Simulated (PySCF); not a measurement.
Job file and geometry (Å, from GFN2-xTB) of an NMR shielding run on SMILES CCCC(OC)OC, C$_{6}$H$_{14}$O$_{2}$, GIAO PBE0/pcSseg-1 NMR shielding, non-relativistic, gas phase in PySCF; density fitting, a coarse starting grid and PySCF grid level 2 are the driver's defaults:

```
{"job": {"kind": "nmr", "xc": "PBE0", "basis": "pcSseg-1"}, "charge": 0, "multiplicity": 1}
C      3.058305    -0.217858     0.249775
C      1.572186    -0.093741     0.557677
C      0.762969     0.236892    -0.693572
C     -0.733435     0.363272    -0.379871
O     -0.896004     1.453077     0.465493
C     -2.239783     1.770869     0.759225
O     -1.270833    -0.782881     0.250015
C     -1.481283    -1.880902    -0.596654
H      3.443454     0.715493    -0.154615
H      3.614540    -0.455078     1.153128
H      3.236778    -1.005794    -0.479403
H      1.406864     0.694563     1.292147
H      1.201249    -1.027588     0.983587
H      0.904654    -0.534955    -1.452710
H      1.089409     1.190753    -1.109230
H     -1.297857     0.530133    -1.329240
H     -2.207936     2.652805     1.395016
H     -2.796162     1.995857    -0.159445
H     -2.732208     0.949793     1.285380
H     -0.539506    -2.332973    -0.925815
H     -2.043286    -2.609262    -0.015060
H     -2.062526    -1.593092    -1.482041
```

Q: Write the output of this run.

A: 
```
coarse grid: 17368 points
cycle   1  E = -386.8085962002  dE =  8.241e-01  |g| = 7.742e-01  |ddm| = 3.855e+00
cycle   2  E = -386.7040666685  dE =  1.045e-01  |g| = 1.093e+00  |ddm| = 1.511e+00
cycle   3  E = -386.9247881781  dE = -2.207e-01  |g| = 8.828e-02  |ddm| = 9.613e-01
cycle   4  E = -386.9259871731  dE = -1.199e-03  |g| = 3.901e-02  |ddm| = 8.076e-02
cycle   5  E = -386.9263336478  dE = -3.465e-04  |g| = 6.141e-03  |ddm| = 3.378e-02
cycle   6  E = -386.9263407298  dE = -7.082e-06  |g| = 2.324e-03  |ddm| = 6.243e-03
final grid: 164872 points
cycle   7  E = -386.9976112134  dE = -4.243e-05  |g| = 1.473e-02  |ddm| = 2.966e-02
cycle   8  E = -386.9975749528  dE =  3.626e-05  |g| = 2.058e-02  |ddm| = 2.288e-02
cycle   9  E = -386.9976527846  dE = -7.783e-05  |g| = 1.523e-03  |ddm| = 1.383e-02
cycle  10  E = -386.9976532951  dE = -5.105e-07  |g| = 1.620e-04  |ddm| = 1.467e-03
cycle  11  E = -386.9976532993  dE = -4.250e-09  |g| = 9.022e-05  |ddm| = 1.996e-04
cycle  12  E = -386.9976533009  dE = -1.552e-09  |g| = 2.519e-05  |ddm| = 8.306e-05
cycle  13  E = -386.9976533010  dE = -9.970e-11  |g| = 7.334e-06  |ddm| = 2.125e-05
converged SCF energy = -386.9976533010

GIAO shielding tensors (ppm)
atom      isotropic    diamagn.    paramagn.     s11        s22        s33       span
  0 C      170.471     245.272     -74.802    160.270    163.136    188.007     27.737
  1 C      169.676     247.754     -78.078    162.577    170.777    175.674     13.096
  2 C      148.685     251.845    -103.160    128.201    143.887    173.966     45.765
  3 C       76.451     244.357    -167.906     60.205     68.987    100.162     39.957
  4 O      263.156     400.210    -137.054    205.809    263.635    320.022    114.213
  5 C      129.416     243.783    -114.367     94.528    110.438    183.282     88.754
  6 O      288.202     401.384    -113.182    244.534    278.010    342.063     97.529
  7 C      131.193     245.190    -113.998    101.635    108.721    183.223     81.588
  8 H       30.920      28.754       2.166     26.555     29.015     37.189     10.634
  9 H       30.450      27.550       2.900     25.658     27.688     38.004     12.346
 10 H       31.011      29.071       1.939     26.588     29.348     37.096     10.508
 11 H       30.102      32.746      -2.644     23.727     31.502     35.077     11.350
 12 H       30.286      33.153      -2.867     24.176     31.840     34.841     10.665
 13 H       30.099      34.217      -4.118     26.200     30.570     33.527      7.327
 14 H       30.360      33.616      -3.256     26.373     29.790     34.919      8.547
 15 H       27.324      33.619      -6.296     25.833     26.207     29.931      4.098
 16 H       27.991      28.674      -0.684     23.740     25.722     34.510     10.770
 17 H       28.672      28.905      -0.233     24.997     25.894     35.123     10.126
 18 H       27.695      29.970      -2.275     22.836     26.518     33.731     10.894
 19 H       28.433      31.365      -2.932     23.568     27.408     34.325     10.757
 20 H       27.882      29.162      -1.280     23.880     25.213     34.553     10.673
 21 H       28.690      29.986      -1.295     24.687     26.305     35.079     10.392
```

Q: Turn these shieldings into chemical shifts. Scale: TMS for ¹³C (186.93 ppm) and ¹H (31.72 ppm); ¹⁷O (336.08 ppm) vs H2O (reference shieldings calculated alike).

A: Averaging equivalent atoms: C 3: 110.5; C 5/7: 56.6; C 2: 38.2; C 1: 17.2; C 0: 16.5; O 4/6: 60.4; H 15: 4.39; H 16/17/18/19/20/21: 3.49; H 11/12: 1.52; H 13/14: 1.49; H 8/9/10: 0.92 ppm. Experimental scales use liquid or dissolved standards, which lie at an offset from isolated H2O (liquid H2O: subtract about 36 ppm).

Size and cost of the density-fitted run: 206 basis functions, 37 s wall time on 1 thread of an Arm Neoverse V1, shared host.
